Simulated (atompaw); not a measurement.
PBE PAW (atompaw) dataset for Pm, scalar-relativistic all-electron reference.

Input for atompaw 4.2.0.5:

```
Pm 61
GGA-PBE scalarrelativistic loggrid 2001 logderivrange -2 5 176
6 6 5 4 0 0
6 1 0
5 2 0
4 3 5
0 0 0
c
c
c
c
c
v
c
c
c
c
v
c
c
v
v
3
3.00 2.50 2.10 2.85
y
3.65
n
y
0.55
n
y
5.05
n
y
2.9
n
custom polynom2 7 10 vanderbiltortho sinc
bessel
3.00
3.00
3.00
3.00
3.00
3.00
1.30
1.30
PWSCFOUT
UPFDX 0.0125d0 UPFXMIN -7.d0 UPFZMESH 61.d0
END
```

Command:

```bash
atompaw < Pm.input > Pm.log
```

Resulting log (summary file):

```
Completed calculations for Pm (AE)

 Exchange-correlation type: GGA, Perdew-Burke-Ernzerhof

 Radial integration grid is logarithmic
 r0 =   1.1058793E-04 h =   6.7458638E-03   n =      2001 rmax =   8.0000000E+01

 Scalar relativistic calculation

 AEatom converged in  57 iterations
   nz     =  61.00
   delta  =       1.641355885336E-15

 All Electron Orbital energies:
  n  l      occupancy      energy
  1  0      2.0000000E+00 -3.3092408E+03
  2  0      2.0000000E+00 -5.3803790E+02
  3  0      2.0000000E+00 -1.1732819E+02
  4  0      2.0000000E+00 -2.3328206E+01
  5  0      2.0000000E+00 -3.0776446E+00
  6  0      2.0000000E+00 -2.6037680E-01
  2  1      6.0000000E+00 -4.8045542E+02
  3  1      6.0000000E+00 -9.9250283E+01
  4  1      6.0000000E+00 -1.7397065E+01
  5  1      6.0000000E+00 -1.6664010E+00
  6  1      0.0000000E+00 -8.9681363E-02
  3  2      1.0000000E+01 -7.4484697E+01
  4  2      1.0000000E+01 -9.0226417E+00
  5  2      0.0000000E+00 -1.3255915E-01
  4  3      5.0000000E+00 -1.5829904E-01

 Total energy
   Total                    :   -20041.13176808424032

 ---
 Completed calculations for Pm (SC)

 Exchange-correlation type: GGA, Perdew-Burke-Ernzerhof

 Radial integration grid is logarithmic
 r0 =   1.1058793E-04 h =   6.7458638E-03   n =      2001 rmax =   8.0000000E+01

 Scalar relativistic calculation

 SCatom converged in   4 iterations
   nz     =  61.00
   delta  =       1.742728855408E-15

 Valence Electron Orbital energies:
  n  l      occupancy      energy
   6  0      2.0000000E+00 -2.6037680E-01
   6  1      0.0000000E+00 -8.9681368E-02
   5  2      0.0000000E+00 -1.3255915E-01
   4  3      5.0000000E+00 -1.5829904E-01

 Total energy
   Total                    :   -20041.13176810140430
   Valence                  :     -471.26595440177095

 PAW parameters:
       lmax =            3
         rc =    3.0147036244253580
        irc =         1515
   rc_shape =    2.5126949783284545
    rc_vloc =    2.1084539990157189
    rc_core =    2.8563157082897108
   Vloc: truncated form - Vps(r)=A.sin(qr)/r for r<rc
   Projector type: improved polynomial pseudization + Vanderbilt ortho.
   Sinc^2 compensation charge shape zeroed at   2.5127E+00

 Number of basis functions     8
 No.   n  nodes  l      Energy         Cp coeff         Occ
  1    6    5    0   -0.2603768E+00  0.1439878E+02  0.2000000E+01
  2  999    6    0    0.3650000E+01  0.1123687E+00  0.0000000E+00
  3    6    4    1   -0.8968137E-01  0.7779407E+03  0.0000000E+00
  4  999    5    1    0.5500000E+00  0.3128357E+02  0.0000000E+00
  5    5    2    2   -0.1325591E+00 -0.3680142E+02  0.0000000E+00
  6  999    3    2    0.5050000E+01  0.1827293E+00  0.0000000E+00
  7    4    0    3   -0.1582990E+00 -0.1895765E-01  0.5000000E+01
  8  999    1    3    0.2900000E+01 -0.5524436E+00  0.0000000E+00

 Eigenvalues of overlap operator (in the basis of projectors):
    1        7.32485534E-02
    2        1.26584584E-01
    3        9.43834444E-01
    4        2.09403526E+00
    5        2.53668957E+01
    6        3.48405829E+03
    7        3.42038293E+04
    8        1.44586784E+05

 Orbital leakage outside PAW augmentation regions
   orb  is_core?  %out_of_sphere
   1 0    T           0.00
   2 0    T           0.00
   3 0    T           0.00
   4 0    T           0.00
   5 0    T           0.60
   6 0    F          82.57
   2 1    T           0.00
   3 1    T           0.00
   4 1    T           0.00
   5 1    T           3.17
   6 1    F          95.32
   3 2    T           0.00
   4 2    T           0.00
   5 2    F          48.64
   4 3    F           2.19

 Summary of PAW energies
   Total valence energy     :   -471.26595163406517
   Smooth energy            :     18.32494524037174
   One center               :   -489.59089687443691
   Smooth kinetic           :     16.46350946160616
   Vloc energy              :      0.31544572389644
   Smooth exch-corr         :     -4.46131043662630
   One-center xc            :   -452.78435794675994
```

Note: ghost state, extra bound levels that the all-electron valence spectrum of the same l lacks: p at -20.7 eV. A true bound ghost makes a file unfit for plane-wave use.

The run took about 61 s on one core of a shared server CPU.
